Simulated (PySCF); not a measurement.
Two species compared at the same levels of theory.

First species: C4H12O2SSi2.
InChI=1S/C4H12O2SSi2/c1-7(5)3-4-9(2)6-8/h3-4,9H,1-2,8H3/b4-3-/t7-,9+/m1/s1

Second species: C5H10Cl2OSi2.
SMILES: `C#C[C@@H](Cl)[SiH2][Si@H](CCl)OC`

Levels: PBE0/pcSseg-1 for dipole moment, HOMO energy, LUMO energy and HOMO–LUMO gap; GFN2-xTB for rotational constant A and rotational constant C. Geometries: GFN2-xTB. Each species is one conformer at its optimised geometry, gas phase, non-relativistic unless stated; the electronic structure was computed with PySCF and density fitting.

Dipoles, sizes and rotational constants follow the conformer. The torsions of the flexible species, by atom-mapped SMILES:
- `[CH3:1][Si@@H:2](/[CH:3]=[CH:4]\[S@@:5]([CH3:6])=[O:7])[O:8][SiH3:9]`: C1–Si2–C3–C4 67°, C3–C4–S5–C6 101°, C1–Si2–O8–Si9 56°
- `[CH:1]#[C:2][C@@H:3]([Cl:4])[SiH2:5][Si@H:6]([CH2:7][Cl:8])[O:9][CH3:10]`: C2–C3–Si5–Si6 -56°, C3–Si5–Si6–C7 -58°, Si5–Si6–C7–Cl8 -175°, Si5–Si6–O9–C10 180°

Values for the first species:

- Dipole moment: 3.66 D
- HOMO energy: -6.65 eV
- LUMO energy: -1.12 eV
- HOMO–LUMO gap: 5.53 eV
- Rotational constant A: 1.259 GHz
- Rotational constant C: 0.570 GHz

(1) Estimate the same properties for the second species, and the change in each.

Answers

(1) 
| property | first | second | second less first |
| --- | --- | --- | --- |
| dipole moment | 3.66 D | 1.83 D | -1.83 D |
| HOMO energy | -6.65 eV | -7.69 eV | -1.04 eV |
| LUMO energy | -1.12 eV | -0.75 eV | +0.37 eV |
| HOMO–LUMO gap | 5.53 eV | 6.94 eV | +1.41 eV |
| rotational constant A | 1.259 GHz | 0.961 GHz | -0.298 GHz |
| rotational constant C | 0.570 GHz | 0.361 GHz | -0.209 GHz |

On the first: A dipole of 3.66 D is allowed in C1, and pure rotational transitions are dipole-allowed. The dipole equals about 12.2 × 10⁻³⁰ C·m (1 D = 3.33564 × 10⁻³⁰ C·m). GFN2-xTB frequencies show an imaginary mode (57i cm⁻¹), so this geometry is no minimum at that level.

On the second: In atomic units the dipole is 0.72 e·bohr (1 au = 2.5417 D).

Run times: of two timed runs behind this (PBE0/pcSseg-1 NMR shielding; inputs of 20 to 21 atoms), the shorter took 56 s of wall time and the longer 2.1 min, on one thread of Arm Neoverse N1 or Arm Neoverse V2. The hosts were shared, so the times are rough.
